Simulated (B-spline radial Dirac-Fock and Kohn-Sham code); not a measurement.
# M5 emission of Ra⁴⁺

System: Ra⁴⁺, configuration [Xe] 4f14 5d10 6s2 6p4.

Calculated with a radial finite-basis atomic code, using one-electron (LDA, Dirac) transition rates at Dirac-Fock energies.

```
 line  multipole  energy (eV)  width (meV)  share (%)
  Mζ1         E1       2223.0         3.53       2.86
  Mα2         E1       2820.9         5.78       4.68
  Mα1         E1       2828.9          113       91.7
M5-O3         E1            –        0.770      0.624
M5-P3         E1       3102.6       0.0973     0.0788
```

The listed lines hold 100.0 % of the radiative rate. A dash stands for an energy that rests on an unreliable hole state. The radiative width is 0.123 eV in the length form and 0.124 eV in the velocity form; the two differ because the transition energies are not eigenvalue differences of the potential that gave the orbitals.
